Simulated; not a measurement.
Question: All-electron atom: the nobelium ion No3.75+ in [Xe] 4f14 5d10 5f13 6s1.25 6p6 (fractional occupations, a model configuration). All-electron calculation, scalar-relativistic Kohn-Sham, PBE, spin-unpolarised, spherical densities, point nucleus. Program: a radial shooting solver on a logarithmic mesh with Libxc functionals. Some entries of the table are withheld. Estimate them.

| orbital | occ. | eigenvalue (eV) | <r> (bohr) | r(max) (bohr) |
|---|---|---|---|---|
| 1s | 2 | -150520.3 | 0.01157 | 0.006595 |
| 2s | 2 | -29359.70 | 0.04856 | 0.04071 |
| 2p | 6 | -23298.05 | 0.04692 | 0.03613 |
| 3s | 2 | -7676.638 | 0.1258 | 0.1163 |
| 3p | 6 | -6035.078 | 0.1329 | 0.1221 |
| 3d | 10 | -4851.584 | 0.1216 | 0.1004 |
| 4s | 2 | -2097.854 | 0.2698 | 0.2580 |
| 4p | 6 | -1565.129 | 0.2959 | (1) |
| 4d | 10 | -1114.022 | 0.3056 | 0.2840 |
| 4f | 14 | -663.7207 | 0.2945 | 0.2421 |
| 5s | 2 | -518.5624 | 0.5446 | 0.5227 |
| 5p | 6 | -346.9917 | 0.6209 | (2) |
| 5d | 10 | (3) | 0.7144 | (4) |
| 6s | 1.25 | -106.3413 | 1.182 | 1.087 |
| 6p | 6 | -65.6165 | 1.476 | 1.322 |
| 5f | 13 | -48.8403 | (5) | 0.7788 |

Answer: 
(1) 4p r(max) (bohr): 0.2815
(2) 5p r(max) (bohr): 0.5884
(3) 5d eigenvalue (eV): -190.9638
(4) 5d r(max) (bohr): 0.6541
(5) 5f <r> (bohr): 0.9879

Timing: the calculation behind this took 0.2 s of wall time on one thread (processor not recorded).
